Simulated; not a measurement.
Species: Fm. Configuration: [Rn] 5f12 6d1 7s1 (not the ground configuration).

Method: non-relativistic Kohn-Sham, PBE, spin-polarised, spherical densities, point nucleus; open shells are filled with parallel spins first (spin-orbit coupling, left out, can overturn this in heavy ions); relativity is left out, which matters for an element this heavy; computed with a radial shooting solver on a logarithmic mesh with Libxc functionals.

Energy parts (Ry):
part                        energy
total                  -62575.3418
kinetic                 62563.7129
electron-nucleus      -148530.2226
Hartree                 24391.2018
exchange-correlation    -1000.0340

Orbitals (lengths in bohr, moments of r in powers of bohr):
orbital  occ.  eigenvalue (Ry)       <r^4>      <r>
1s up       1        -8779.296   2.341e-07  0.01511
1s down     1        -8779.296   2.341e-07  0.01511
2s up       1        -1548.145  0.00003613  0.06305
2s down     1        -1548.142  0.00003613  0.06305
2p up       3        -1502.130  0.00002228  0.05311
2p down     3        -1502.128  0.00002228  0.05311
3s up       1        -400.3423    0.001132   0.1560
3s down     1        -400.3127    0.001132   0.1560
3p up       3        -377.4051   0.0009730   0.1476
3p down     3        -377.3777   0.0009730   0.1476
3d up       5        -334.5428   0.0006097   0.1274
3d down     5        -334.5223   0.0006097   0.1274
4s up       1        -104.8486     0.02055   0.3278
4s down     1        -104.8371     0.02055   0.3278
4p up       3        -93.93800     0.02075   0.3259
4p down     3        -93.92573     0.02074   0.3258
4d up       5        -73.50767     0.02060   0.3191
4d down     5        -73.49294     0.02059   0.3191
4f up       7        -44.94066     0.01865   0.3004
4f down     7        -44.91769     0.01863   0.3004
5s up       1        -22.60812      0.3341   0.6622
5s down     1        -22.51776      0.3335   0.6619
5p up       3        -18.15789      0.3939   0.6854
5p down     3        -18.06504      0.3932   0.6851
5d up       5        -10.25242      0.6014   0.7474
5d down     5        -10.15522      0.6011   0.7471
5f up       7         -0.94002       3.491    1.025
5f down     5         -0.84440       3.580    1.029
6s up       1         -2.78168       10.01    1.526
6s down     1         -2.71023       10.07    1.529
6p up       3         -1.59693       18.42    1.742
6p down     3         -1.53027       18.43    1.744
6d up       1         -0.11868       602.7    3.549
7s up       1         -0.22848        1041    4.751

The highest occupied level is 6d up at -1.615 eV. The density falls to 0.001 e/bohr^3 at r = 5.08 bohr. Summed over all electrons, <r^2> = 97.33 bohr^2, which gives a Langevin (diamagnetic) susceptibility term of -77.1 x 10^-6 cm^3/mol. The spin density at the nucleus is 6.910 e/bohr^3 (1s 0.015, 2s -0.177, 3s -0.365, 4s -0.040, 5s -1.077, 6s 0.895, 7s 7.659). Spin moment in Bohr magnetons: 4. The electron density at the nucleus is 7.238e+05 e/bohr^3.

Run time: the calculation behind this took 0.35 s of wall time on one thread (processor not recorded).
